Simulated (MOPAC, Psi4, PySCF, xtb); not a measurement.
Conformational energy of SMILES [SiH3]O[SiH2]c1cccs1 (C4H8OSSi2). Scanned: dihedral O2–Si3–C4–S8; all other coordinates were relaxed at GFN2-xTB. Points at φ and −φ are mirror images.

Atom numbering (GFN2-xTB optimised geometry, Å):
```
16

Si     2.9248    -0.7298     0.0078
O      1.9997     0.5750     0.2570
Si     0.7542     1.5945     0.4082
C     -0.8325     0.6493     0.0963
C     -1.0110    -0.6700    -0.2040
C     -2.3618    -1.0413    -0.3731
C     -3.2087     0.0054    -0.1991
S     -2.3671     1.4569     0.1734
H      4.2946    -0.2535     0.1705
H      2.5558    -1.7301     1.0092
H      2.6574    -1.2128    -1.3469
H      0.7982     2.0966     1.7813
H      0.9458     2.6345    -0.6024
H     -0.1856    -1.3540    -0.3000
H     -2.6853    -2.0389    -0.6124
H     -4.2786     0.0182    -0.2658
```

RHF/LANL2DZ = restricted Hartree-Fock/LANL2DZ, with its core potentials past Ne // GFN2-xTB (PySCF 2.14.0); B3LYP/def2-SVP // GFN2-xTB (Psi4); PM6, restricted, heats of formation // GFN2-xTB (MOPAC); PBE/def2-SVP // GFN2-xTB (Psi4); GFN1-xTB // GFN2-xTB (xtb); PBE-D3(BJ)/def2-SVP // GFN2-xTB (Psi4).

Energies in kJ/mol, each method relative to its own lowest point.

| φ / ° | RHF/LANL2DZ | B3LYP/def2-SVP | PM6 | PBE/def2-SVP | GFN1-xTB | PBE-D3(BJ)/def2-SVP |
|---|---|---|---|---|---|---|
| -165 | 5.8 | 5.1 | 3.7 | 4.9 | 0.9 | 4.3 |
| -150 | 6.9 | 4.7 | 4.3 | 4.2 | 3.4 | 3.6 |
| -135 | 7.6 | 4.0 | 4.7 | 3.3 | 6.4 | 2.8 |
| -120 | 4.7 | 2.4 | 2.7 | 1.9 | 6.7 | 1.9 |
| -105 | 1.8 | 0.8 | 0.9 | 0.7 | 5.9 | 0.9 |
| -90 | 0.0 | 0.0 | 0.0 | 0.0 | 4.9 | 0.3 |
| -75 | 1.0 | 0.2 | 1.3 | 0.0 | 5.2 | 0.0 |
| -60 | 2.5 | 1.0 | 2.4 | 0.7 | 4.8 | 0.3 |
| -45 | 3.2 | 2.1 | 2.6 | 1.9 | 3.1 | 1.1 |
| -30 | 4.0 | 3.7 | 2.5 | 3.4 | 1.6 | 2.5 |
| -15 | 4.9 | 5.2 | 2.4 | 4.9 | 0.7 | 4.0 |
| 0 | 5.2 | 5.8 | 2.3 | 5.5 | 0.4 | 4.6 |
| 15 | 4.9 | 5.2 | 2.4 | 4.9 | 0.7 | 4.0 |
| 30 | 4.0 | 3.7 | 2.5 | 3.4 | 1.6 | 2.5 |
| 45 | 3.2 | 2.1 | 2.6 | 1.9 | 3.1 | 1.1 |
| 60 | 2.5 | 1.0 | 2.4 | 0.7 | 4.8 | 0.3 |
| 75 | 1.0 | 0.2 | 1.3 | 0.0 | 5.2 | 0.0 |
| 90 | 0.0 | 0.0 | 0.0 | 0.0 | 4.9 | 0.3 |
| 105 | 1.8 | 0.8 | 0.9 | 0.7 | 5.9 | 0.9 |
| 120 | 4.7 | 2.4 | 2.7 | 1.9 | 6.7 | 1.9 |
| 135 | 7.6 | 4.0 | 4.7 | 3.3 | 6.4 | 2.8 |
| 150 | 6.9 | 4.7 | 4.3 | 4.2 | 3.4 | 3.6 |
| 165 | 5.8 | 5.1 | 3.7 | 4.9 | 0.9 | 4.3 |
| 180 | 5.3 | 5.2 | 3.4 | 5.0 | 0.0 | 4.4 |

Root-mean-square difference from the PBE-D3(BJ)/def2-SVP profile, itself a level with limits, after the best constant shift (kJ/mol): RHF/LANL2DZ 1.3, B3LYP/def2-SVP 0.5, PM6 1.3, PBE/def2-SVP 0.4, GFN1-xTB 3.5.
